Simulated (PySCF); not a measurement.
**ORD: `C#C[C@H](Br)[C@H](F)C=C`, C6H6BrF**

Cartesian coordinates in Å; atom numbers follow the order of the lines, from 1:
```xyz
14

C     3.224   -0.472    0.904
C     2.184   -0.082    0.458
C     0.913    0.392   -0.023
Br    0.515    2.152    0.787
C    -0.230   -0.575    0.334
F     0.091   -1.799   -0.224
C    -1.546   -0.113   -0.213
C    -2.501    0.418    0.527
H     4.144   -0.822    1.265
H     0.943    0.562   -1.103
H    -0.268   -0.727    1.421
H    -1.654   -0.239   -1.281
H    -2.392    0.544    1.591
H    -3.424    0.760    0.094
```

The calculation used TDDFT wB97X-D/aug-cc-pVDZ circular dichroism and optical rotation, one conformer, gas phase in PySCF 2.14.0. Geometry: GFN2-xTB.

The molecule is flexible and this is one conformer; a measurement averages over conformers. The calculation is non-relativistic, which matters for the atoms heavier than Zn.

Stereocentres: C3 S, C5 R.

Question: What is the specific rotation at 633, 589.3, 546, 436, 405, 365, 355 nm?

Answer: [α] in deg dm⁻¹ (g/mL)⁻¹:
```tsv
λ (nm)	origin-invariant length gauge	modified velocity gauge	length gauge (centre of mass)	isotropic polarisability (au)
633	-30.6	-27.4	-29.9	95.7
589.3	-35.3	-31.5	-34.5	96.1
546	-41.0	-36.5	-40.1	96.7
436	-62.2	-54.6	-60.7	99.0
405	-70.1	-60.9	-68.4	100.1
365	-79.7	-67.6	-77.6	102.0
355	-81.4	-68.3	-79.1	102.6
```

Question: And for the mirror image at 589.3 nm?

Answer: +35.3 deg dm⁻¹ (g/mL)⁻¹ (origin-invariant length gauge): the same size and the opposite sign.

Question: What is the molar rotation [Φ] = [α]·M/100 of the geometry above at 589.3 nm?

Answer: With M = 177.02 g/mol, -62.4 deg cm² dmol⁻¹ (origin-invariant length gauge).

The first excitation lies at 5.44 eV (228 nm) with R = +5.8 × 10⁻⁴⁰ esu² cm² (velocity form).

Run time: the PySCF run behind this (14 atoms in its input) took 3.1 min of wall time on one thread of Arm Neoverse V1, with a peak memory of 1.2 GiB. The host was shared, so the time is rough.
